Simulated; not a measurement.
Reactions of `CC(=O)[SeH]`.

Program: an electronic-structure code. Geometries: PBE0-D4/def2-TZVP. ΔE: electronic, gas phase. CCSD(T)/CBS adds triple-zeta CCSD(T) − MP2 to the extrapolated MP2 energy (def2 sets, frozen cores). This one scheme is used for every species. Elements past krypton have def2 core potentials. For Ge, I, Se outer-core shells are correlated without core-valence functions, which leaves a few kJ/mol of doubt a bond. Scalar relativity is left out up to krypton. Each species was taken in one conformer, which may not be the lowest.

| reaction | HF/CBS(def2) (eV) | CCSD(T)/CBS(def2) (eV) |
| --- | --- | --- |
| `CC(=O)[SeH]` + `[CH3][GeH]([NH2])[Cl]` → `[CH3][GeH]([Cl])[SeH]` + `CC(N)=O` | -0.99 | -0.79 |
| `CC(=O)[SeH]` + `C=NBI` → `C=NB[SeH]` + `CC(=O)I` | 0.14 | 0.05 |
| `CC(=O)[SeH]` + `N[SiH2]C=O` → `N[SiH2]C(=O)[SeH]` + `CC=O` | -0.18 | -0.23 |
| `CC(=O)[SeH]` + H₂O → `O=C(O)[SeH]` + CH₄ | -0.41 | -0.25 |
| `CC(=O)[SeH]` → `[SeH]C1CO1` | 1.66 | 1.56 |
| `CC(=O)[SeH]` + `BC[SiH](C)F` → `C[Se]C(C)=O` + `BC[SiH2]F` | 0.55 | 0.56 |
| `CC(=O)[SeH]` + `CS[SiH3]` → `CS[SiH2][SeH]` + `CC=O` | -0.82 | -0.76 |
| `CC(=O)[SeH]` + `C=NC[SiH3]` → `C=NC[SeH]` + `CC(=O)[SiH3]` | 0.49 | 0.56 |
| `CC(=O)[SeH]` + H₂O → `CC(=O)O` + H₂Se | -0.67 | -0.32 |
| `CC(=O)[SeH]` + H₂S → `O=C(S)[SeH]` + CH₄ | 0.17 | 0.01 |

Largest T1 diagnostic: 0.015, for `CC(=O)[SiH3]`.

Wall-clock times of runs on species here (3 to 13 atoms): PBE0-D4/def2-TZVP relaxation (26 runs), 0.6 s to 1.7 min each; PBE0-D4/def2-TZVP vibrational analysis (22 runs), 0.8 s to 3.3 min each. They ran on 2 to 4 threads of various AMD EPYC, Arm Neoverse and Intel Xeon processors (where recorded). Some hosts were shared, and the program was a development build.
